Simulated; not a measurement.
**Molecular dynamics of H$_{7}$N$_{3}$Si**

The input (input.yaml):

```yaml
crystal:
  periodic: [false, false, false]
  atoms:
    - { symbol: Si, position_ang: [-0.012804, -0.0164, -0.062948] }
    - { symbol: H, position_ang: [0.030018, -0.247899, 1.426044] }
    - { symbol: "N", position_ang: [1.672658, 0.179637, -0.473198] }
    - { symbol: H, position_ang: [2.353551, -0.397405, 0.021247] }
    - { symbol: H, position_ang: [1.934771, 0.283101, -1.454758] }
    - { symbol: "N", position_ang: [-0.749476, 1.392564, -0.762299] }
    - { symbol: H, position_ang: [-1.763743, 1.47772, -0.706239] }
    - { symbol: H, position_ang: [-0.294039, 2.292535, -0.613563] }
    - { symbol: "N", position_ang: [-1.03554, -1.312816, -0.628006] }
    - { symbol: H, position_ang: [-0.953756, -2.219824, -0.16777] }
    - { symbol: H, position_ang: [-1.17584, -1.431213, -1.632609] }
basis:
  gaussian: { orbitals: "6-31G*" }
hamiltonian:
  xc: pbe
  dispersion: d4
md:
  timestep: 0.5
  n_steps: 100
  ensemble: nvt_nose_hoover
  temperature: 300.0
  initial_velocities: maxwell_boltzmann
  seed: 208809
  nose_hoover: { tau: 50.0, chain_length: 1 }
  temperature_schedule:
    - { n_steps: 25, end_temperature: 300.0 }
    - { n_steps: 75, end_temperature: 600.0 }
```

Launched with:

```bash
$ dft run input.yaml --threads 1 --pin off --max-ram 2048MiB --backend cpu --events-out ev --progress --plain --runs-dir out
```

It starts from a relaxed structure.

Output, in part (step lines, the closing report, with atoms numbered from 0):

```
md step     0: t =     0.00 fs  T =   300.0 K (target 300.0 K)  F+E_penalty+E_count = -12453.61642177 eV  E_kin = 0.349002 eV  conserved = -12453.26741977 eV  (27 SCF iters)
md step     1: t =     0.50 fs  T =   291.9 K (target 300.0 K)  F+E_penalty+E_count = -12453.60676087 eV  E_kin = 0.339588 eV  conserved = -12453.26717335 eV  (30 SCF iters)
md step     2: t =     1.00 fs  T =   270.3 K (target 300.0 K)  F+E_penalty+E_count = -12453.58110257 eV  E_kin = 0.314459 eV  conserved = -12453.26664586 eV  (30 SCF iters)
md step     3: t =     1.50 fs  T =   242.0 K (target 300.0 K)  F+E_penalty+E_count = -12453.54752980 eV  E_kin = 0.281491 eV  conserved = -12453.26604955 eV  (30 SCF iters)
md step     4: t =     2.00 fs  T =   214.6 K (target 300.0 K)  F+E_penalty+E_count = -12453.51528129 eV  E_kin = 0.249705 eV  conserved = -12453.26560453 eV  (30 SCF iters)
md step     5: t =     2.50 fs  T =   194.2 K (target 300.0 K)  F+E_penalty+E_count = -12453.49130876 eV  E_kin = 0.225912 eV  conserved = -12453.26545353 eV  (30 SCF iters)
md step     6: t =     3.00 fs  T =   182.7 K (target 300.0 K)  F+E_penalty+E_count = -12453.47802996 eV  E_kin = 0.212521 eV  conserved = -12453.26560830 eV  (30 SCF iters)
md step     7: t =     3.50 fs  T =   178.2 K (target 300.0 K)  F+E_penalty+E_count = -12453.47309919 eV  E_kin = 0.207291 eV  conserved = -12453.26596327 eV  (30 SCF iters)
[... lines left out ...]
Total energy: -12453.37859707 eV, -457.6532222390 hartree
Atom 0 at    -0.017125     0.008528    -0.064333 Å, force     0.686676    -1.085551    -0.164433 eV/Å
Atom 1 at     0.058697    -0.092279     1.406405 Å, force    -0.107656    -0.275517     0.529751 eV/Å
Atom 2 at     1.662203     0.134397    -0.482283 Å, force     0.279425    -0.229099     1.125862 eV/Å
Atom 3 at     2.404770    -0.325357     0.039022 Å, force    -0.272060    -0.149808     0.529202 eV/Å
Atom 4 at     2.061572     0.330569    -1.363164 Å, force     0.065802     0.460499    -1.698270 eV/Å
Atom 5 at    -0.762717     1.366069    -0.753014 Å, force    -0.311189     0.249018    -0.458509 eV/Å
Atom 6 at    -1.734739     1.426619    -0.464136 Å, force    -0.240501     0.485692    -0.185766 eV/Å
Atom 7 at    -0.238913     2.228947    -0.687491 Å, force    -0.146504     0.484078     0.099479 eV/Å
Atom 8 at    -1.040014    -1.300866    -0.640832 Å, force     0.335238    -1.351180     0.720068 eV/Å
Atom 9 at    -0.897719    -2.252851    -0.182608 Å, force    -0.189173     1.419803    -0.680039 eV/Å
Atom 10 at    -1.010860    -1.422412    -1.661635 Å, force    -0.100059    -0.007935     0.182655 eV/Å
Dipole moment:     0.252307    -0.082528    -0.118551 e Å
```

The steps, from the saved trajectory:

| time (fs) | T (K) | potential energy less start (eV) | conserved less start (meV/atom) |
| --- | --- | --- | --- |
| 0 | 300 | 0.000 | 0.00 |
| 1.5 | 242 | 0.069 | 0.12 |
| 3 | 183 | 0.138 | 0.16 |
| 4.5 | 171 | 0.151 | 0.07 |
| 6 | 119 | 0.213 | 0.13 |
| 7.5 | 91 | 0.246 | 0.19 |
| 9 | 142 | 0.186 | 0.04 |
| 10.5 | 128 | 0.203 | 0.10 |
| 12 | 95 | 0.244 | 0.18 |
| 13.5 | 124 | 0.210 | 0.08 |
| 15 | 119 | 0.217 | 0.09 |
| 16.5 | 97 | 0.245 | 0.21 |
| 18 | 165 | 0.166 | 0.08 |
| 19.5 | 201 | 0.127 | 0.07 |
| 21 | 182 | 0.152 | 0.16 |
| 22.5 | 195 | 0.140 | 0.09 |
| 24 | 166 | 0.176 | 0.06 |
| 25.5 | 83 | 0.276 | 0.22 |
| 27 | 93 | 0.266 | 0.14 |
| 28.5 | 135 | 0.219 | 0.08 |
| 30 | 138 | 0.219 | 0.17 |
| 31.5 | 179 | 0.175 | 0.13 |
| 33 | 213 | 0.140 | 0.04 |
| 34.5 | 161 | 0.206 | 0.17 |
| 36 | 153 | 0.219 | 0.18 |
| 37.5 | 197 | 0.173 | 0.07 |
| 39 | 187 | 0.192 | 0.17 |
| 40.5 | 204 | 0.177 | 0.18 |
| 42 | 257 | 0.122 | 0.06 |
| 43.5 | 227 | 0.167 | 0.13 |
| 45 | 184 | 0.225 | 0.21 |
| 46.5 | 205 | 0.206 | 0.09 |
| 48 | 188 | 0.234 | 0.15 |
| 49.5 | 177 | 0.255 | 0.23 |

The run went to its last step. The conserved energy stayed within 0.23 meV per atom of its start (net change 0.21 meV per atom), so the integration is sound. The schedule's set-point averaged 500 K over the second half and the system 176 K, so it lags behind the ramp. A run of 0.05 ps of so small a system gives no equilibrium averages.

The same pairs are bonded in the first frame and the last. Pairs count as bonded within 1.25 times the sum of covalent radii (0.12 Å more for H–H).

Last frame:

```xyz
11
Properties=species:S:1:pos:R:3
Si -0.017 0.009 -0.064
H 0.059 -0.092 1.406
N 1.662 0.134 -0.482
H 2.405 -0.325 0.039
H 2.062 0.331 -1.363
N -0.763 1.366 -0.753
H -1.735 1.427 -0.464
H -0.239 2.229 -0.688
N -1.040 -1.301 -0.641
H -0.898 -2.253 -0.183
H -1.011 -1.422 -1.662
```

The run took 4.7 min on 1 thread of Arm Neoverse V1, with other jobs on the host, peak memory 0.11 GiB.
